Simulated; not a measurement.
P3+, 12 electrons, occupied as [He] 2s2 2p5 3s2 4f1 (not the ground configuration). Calculated with a radial shooting solver on a logarithmic mesh with Libxc functionals: scalar-relativistic Kohn-Sham, LDA (Slater exchange, Perdew-Wang correlation), spin-unpolarised, spherical densities, point nucleus.

Radial electron density D(r) = 4 pi r^2 rho(r):

```
   r/bohr * D(r) (the largest magnitude, 17.1, reaches the edge; | marks zero)
  0.01249 |         *
  0.01419 |           *
  0.01626 |              *
  0.01848 |                 *
  0.02117 |                    *
  0.02406 |                        *
  0.02757 |                             *
  0.03133 |                                  *
   0.0359 |                                       *
   0.0408 |                                           *
  0.04674 |                                               *
  0.05312 |                                                   *
  0.06086 |                                                     *
  0.06917 |                                                      *
  0.07925 |                                                     *
  0.09007 |                                                   *
   0.1032 |                                               *
   0.1173 |                                          *
   0.1344 |                                     *
   0.1527 |                                  *
    0.175 |                                *
   0.1989 |                                *
   0.2278 |                                   *
    0.259 |                                       *
   0.2967 |                                           *
   0.3372 |                                              *
   0.3863 |                                              *
   0.4391 |                                           *
    0.503 |                                     *
   0.5717 |                             *
    0.655 |                     *
   0.7444 |              *
   0.8529 |         *
   0.9694 |      *
    1.111 |     *
    1.262 |     *
    1.446 |     *
    1.644 |    *
    1.883 |   *
     2.14 | *
    2.452 | *
    2.787 |*
    3.193 |*
    3.629 |*
    4.157 |*
    4.725 |*
    5.413 |*
    6.153 *
    7.049 *
    8.012 *
    9.179 *
    10.43 *
    11.95 *
```

D(r) has 2 maxima, at r = 0.0692, 0.365 bohr, and minima at 0.182 bohr, inside which lie 2.20 electrons.

Time and hardware: the calculation behind this needed 0.06 s on one thread of AMD EPYC 7R43. The host was shared with other jobs, which can slow a run.
